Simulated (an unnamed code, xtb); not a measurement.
# Relative energy of two structures of CH6FInSn

Structure I is `[CH3][In]([F])[SnH3]`, a singlet and structure II is a singlet given by its coordinates. Both are isolated molecules in the gas phase, relaxed with B3LYP-D3(BJ)/def2-SVP.

I (Å):

```xyz
10

C     1.6325    0.7931   -0.0063
F     0.2530   -2.1743    0.9094
In    0.0313   -0.6400   -0.3412
Sn   -2.2271   -1.0456   -1.9414
H     1.5322    1.6722   -0.6570
H     1.5995    1.0989    1.0499
H     2.5886    0.2856   -0.2036
H    -2.0604   -2.4880   -2.8646
H    -2.4726    0.2601   -3.0387
H    -3.6386   -1.1904   -0.9683
```

II (Å):

```json
{"atom": "C", "x (Å)": "1.6003", "y (Å)": "-1.1923", "z (Å)": "0.5767"}
{"atom": "F", "x (Å)": "-1.1416", "y (Å)": "0.8244", "z (Å)": "0.7802"}
{"atom": "In", "x (Å)": "0.9347", "y (Å)": "0.8068", "z (Å)": "0.1091"}
{"atom": "Sn", "x (Å)": "-2.0276", "y (Å)": "0.4841", "z (Å)": "-1.1676"}
{"atom": "H", "x (Å)": "2.1663", "y (Å)": "-1.6035", "z (Å)": "-0.2714"}
{"atom": "H", "x (Å)": "2.2321", "y (Å)": "-1.2003", "z (Å)": "1.4759"}
{"atom": "H", "x (Å)": "0.7017", "y (Å)": "-1.8025", "z (Å)": "0.7427"}
{"atom": "H", "x (Å)": "1.4050", "y (Å)": "2.4576", "z (Å)": "0.2139"}
{"atom": "H", "x (Å)": "-0.1044", "y (Å)": "0.7135", "z (Å)": "-1.5901"}
{"atom": "H", "x (Å)": "-1.6911", "y (Å)": "-1.2742", "z (Å)": "-1.0066"}
```

Close contacts (Å): C1–In3 2.16, F2–In3 2.18, F2–Sn4 2.17, In3–Sn4 3.24, C1–H5 1.10, C1–H6 1.10, C1–H7 1.10, In3–H8 1.72, In3–H9 1.99, Sn4–H9 1.98, Sn4–H10 1.80.

Q: Estimate which is lower in electronic energy at CCSD(T)/def2-SVP + ΔMP2/def2-TZVPP, and by roughly how much.

A: Too close to call at this level: CCSD(T)/def2-SVP + ΔMP2/def2-TZVPP gives E(II) − E(I) = −0.70 kcal/mol.

Level by level:

```
                             level               geometry  E(II) − E(I) (kcal/mol)  departure from the last row (kcal/mol)  job, with rough time for the two
             B3LYP-D3(BJ)/def2-SVP  B3LYP-D3(BJ)/def2-SVP                     −5.09                                   −4.38             optimisation, 3.3 min
                       HF/def2-SVP  B3LYP-D3(BJ)/def2-SVP                     +0.41                                   +1.11           part of the CCSD(T) run
                      MP2/def2-SVP  B3LYP-D3(BJ)/def2-SVP                     +0.93                                   +1.63           part of the CCSD(T) run
                  CCSD(T)/def2-SVP  B3LYP-D3(BJ)/def2-SVP                     −0.98                                   −0.28                      single point
CCSD(T)/def2-SVP + ΔMP2/def2-TZVPP  B3LYP-D3(BJ)/def2-SVP                     −0.70                                                        single point, 47 s
```

The largest departure from CCSD(T)/def2-SVP + ΔMP2/def2-TZVPP is that of B3LYP-D3(BJ)/def2-SVP, 4.38 kcal/mol. Levels run at GFN2-xTB geometries aren't shown. The last row adds to CCSD(T) the change of the MP2 difference between the two basis sets, here +0.28 kcal/mol.

With harmonic frequencies from B3LYP-D3(BJ)/def2-SVP (ideal gas, rigid rotor, one conformer each, 298.15 K, 1 atm): on the last row, ΔE + ΔZPE = −0.97 kcal/mol. A mode under 50 cm⁻¹ makes harmonic enthalpies and free energies unreliable, so none is given.

The correlated steps freeze 10 core orbitals; the filled d shell of In and Sn is correlated, in a basis made for valence electrons. Atoms past krypton carry core potentials in the def2 sets and no spin–orbit term is included. Codes used: unnamed code; the last row on 2 threads of Intel(R) Xeon(R) 6975P-C (Granite Rapids) on a shared host.

Hardware: 14 timed runs behind this (inputs of 10 atoms), on 2 threads of Intel Xeon 6975P-C (Granite Rapids). The machines were shared, and the unnamed code was a development build.
